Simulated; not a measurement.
One elementary step

Start structure (CH7NOSi, closed shell), relaxed at PBE0-D4/def2-TZVP:

```
11
angstrom
H -0.8236 -1.6645 -0.2590
Si 0.3609 -1.1214 0.4416
C 1.4390 0.1226 -0.5683
H 2.5092 0.1794 -0.2469
O 1.0890 0.7871 -1.5123
H -1.0515 1.1703 -0.8965
N -1.3616 0.9550 0.0452
H 0.1335 -0.6602 1.8317
H 1.3381 -2.2562 0.5622
H -1.2967 1.8042 0.5930
H -2.3362 0.6838 0.0095
```

The step: CH₄OSi ([O][CH][SiH3]) + NH₃ → CH₄OSi ([OH][CH][SiH2]) + NH₃; bonds formed: H1–N7, O5–H6; bonds broken: H1–Si2, H6–N7. Program: an electronic-structure code. Basis: def2-TZVPP and def2-QZVPP. Cores are frozen in the correlated methods. Extrapolation: Hartree–Fock as exp(−7.88 √X), correlation as X^−2.97. Energies below are by CCSD(T) at an estimated basis limit (MP2 extrapolated from triple and quadruple zeta, plus CCSD(T) − MP2 in triple zeta).

Task: What are the electronic barrier and the energy of the step, from the start structure to the end structure? (To be estimated.)

Result: The calculation gives: Barrier 36.15 kcal/mol; step energy 17.49 kcal/mol (uphill); reverse barrier, their difference, 18.67 kcal/mol. Barrier and step energy count from the start structure, the reverse barrier from the end structure.

The saddle point: One imaginary mode of 484i cm⁻¹.
```csv
pair,start (Å),saddle (Å),end (Å)
H1–N7,2.69,1.19,1.01
O5–H6,2.26,1.73,1.00
H1–Si2,1.48,1.97,3.57
H6–N7,1.01,1.05,1.72
```

Zero-point energy (harmonic, PBE0-D4): ZPE is 50.27 kcal/mol at the start and 49.45 kcal/mol at the saddle, so the barrier goes from 36.15 to 35.33 kcal/mol.

No T1 diagnostic of these runs exceeds 0.018. The restricted Hartree–Fock reference is unstable towards an unrestricted one at one or more of these structures. A large double-excitation amplitude points to some diradical character; no triplet was computed.

Labels in which every atom is bracketed show which atoms are joined, not bond orders.

For scale, one of the runs: CCSD(T)/def2-TZVPP, 233 basis functions, launched by `dft run in.yaml --threads 4 --pin off --events-out ev --progress --plain --max-ram 9574MiB`. Time: 120 s of wall clock on 4 CPU threads of an Intel Xeon; the host was shared. Peak host memory: 4.2 GiB.
